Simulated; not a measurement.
Reactions of `CCCCCCCS`.

Program: an electronic-structure code. Geometries: PBE0-D4/def2-TZVP. ΔE: electronic, gas phase. CCSD(T)/CBS adds triple-zeta CCSD(T) − MP2 to the extrapolated MP2 energy (def2 sets, frozen cores). This one scheme is used for every species, atoms too. DFT in def2-TZVPP. B3LYP here is the variant with VWN-RPA as its local correlation; programs differ in this. No spin–orbit coupling; open shells (•) take unrestricted orbitals. Spin–orbit coupling would lower the free atoms: a little for C, S. One conformer a species, not always the lowest.

```json
{"reaction": "`CCCCCCCS` + `CCCCC` → `CCCCCCCCCCS` + ethane", "r2SCAN-D4 (eV)": "0.00", "B3LYP-D4 (eV)": "0.00", "CCSD(T)/CBS(def2) (eV)": "-0.01"}
{"reaction": "`CCCCCCCS` + H₂ → `CCCCCC` + CH₃SH", "r2SCAN-D4 (eV)": "-0.58", "B3LYP-D4 (eV)": "-0.60", "CCSD(T)/CBS(def2) (eV)": "-0.55"}
{"reaction": "`CCCCCCCS` + NH₃ → `NCCS` + `CCCCC`", "r2SCAN-D4 (eV)": "0.27", "B3LYP-D4 (eV)": "0.26", "CCSD(T)/CBS(def2) (eV)": "0.33"}
{"reaction": "`CCCCCCCS` + H₂ → `CCCCC` + `CCS`", "r2SCAN-D4 (eV)": "-0.66", "B3LYP-D4 (eV)": "-0.68", "CCSD(T)/CBS(def2) (eV)": "-0.62"}
{"reaction": "`CCCCCCCS` → 7 C• + 16 H• + S•", "r2SCAN-D4 (eV)": "97.39", "B3LYP-D4 (eV)": "97.19", "CCSD(T)/CBS(def2) (eV)": "97.18"}
{"reaction": "`CCCCCCCS` + dimethyl ether → `CCCCOC` + `CCCCS`", "r2SCAN-D4 (eV)": "-0.19", "B3LYP-D4 (eV)": "-0.17", "CCSD(T)/CBS(def2) (eV)": "-0.17"}
{"reaction": "`CCCCCCCS` + H₂O → `OCCCS` + `CCCC`", "r2SCAN-D4 (eV)": "0.38", "B3LYP-D4 (eV)": "0.37", "CCSD(T)/CBS(def2) (eV)": "0.50"}
{"reaction": "`CCCCCCCS` + `CCCC` → `CCCCCCCCCCS` + CH₄", "r2SCAN-D4 (eV)": "-0.06", "B3LYP-D4 (eV)": "-0.05", "CCSD(T)/CBS(def2) (eV)": "-0.08"}
{"reaction": "`CCCCCCCS` + `CCC(C)C` → `CCCCCC(C)C` + `CCCCS`", "r2SCAN-D4 (eV)": "-0.05", "B3LYP-D4 (eV)": "-0.03", "CCSD(T)/CBS(def2) (eV)": "-0.04"}
{"reaction": "`CCCCCCCS` + `O=CO` → `O=COCS` + `CCCCCC`", "r2SCAN-D4 (eV)": "0.42", "B3LYP-D4 (eV)": "0.41", "CCSD(T)/CBS(def2) (eV)": "0.49"}
```

Largest T1 diagnostic: 0.016, for `O=CO`.

Wall times of runs on species here (2 to 33 atoms): PBE0-D4/def2-TZVPP single point (21 runs), 0.05 to 21 s each on 2 to 11 threads, plus one NVIDIA H100 GPU for 7 of the runs; PBE0-D4/def2-TZVP vibrational analysis (13 runs), 0.15 s to 4.7 min each on 2 to 4 threads. They ran on various AMD EPYC, Arm Neoverse and Intel Xeon processors (where recorded). Some hosts and some GPUs were shared, and the program was a development build.
